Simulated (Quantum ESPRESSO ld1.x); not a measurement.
The numbers below are computed, except where a source is named.
Cm2+, configuration [Rn] 5f8. Code: ld1.x of Quantum ESPRESSO 7.5. Model: scalar-relativistic Kohn-Sham, rPW86 exchange with PBE correlation, spin-unpolarised, spherical densities, point nucleus.

Normalised radial functions P(r) = r R(r), r in bohr:

```
   r/bohr * 4f (the largest magnitude, 1.83, reaches the edge; | marks zero)
 0.001695 *
 0.001957 *
 0.002278 *
 0.002631 *
 0.003039 *
 0.003537 *
 0.004085 *
 0.004718 *
 0.005493 *
 0.006343 *
 0.007385 *
 0.008528 *
 0.009849 *
  0.01147 *
  0.01324 *
  0.01529 *
   0.0178 *
  0.02056 *
  0.02375 *
  0.02764 |*
  0.03193 |*
  0.03717 |*
  0.04292 | *
  0.04957 |  *
  0.05771 |    *
  0.06665 |      *
  0.07697 |         *
   0.0896 |             *
   0.1035 |                  *
   0.1205 |                         *
   0.1391 |                                *
   0.1607 |                                       *
   0.1871 |                                              *
    0.216 |                                                   *
   0.2495 |                                                      *
   0.2904 |                                                      *
   0.3354 |                                                  *
   0.3874 |                                            *
    0.451 |                                   *
   0.5208 |                          *
   0.6063 |                 *
   0.7002 |           *
   0.8087 |     *
   0.9414 |  *
    1.087 |*
    1.256 |*
    1.462 *
    1.688 *
     1.95 *
     2.27 *
    2.621 *
    3.052 *
    3.524 *
     4.07 *
    4.738 *
    5.472 *
```

4f: eigenvalue -478.68 eV, 0 radial nodes, <r> = 0.327 bohr, 90 % of the charge inside 0.504 bohr.

Timing: the calculation behind this took 1.5 s on one thread (processor not recorded).
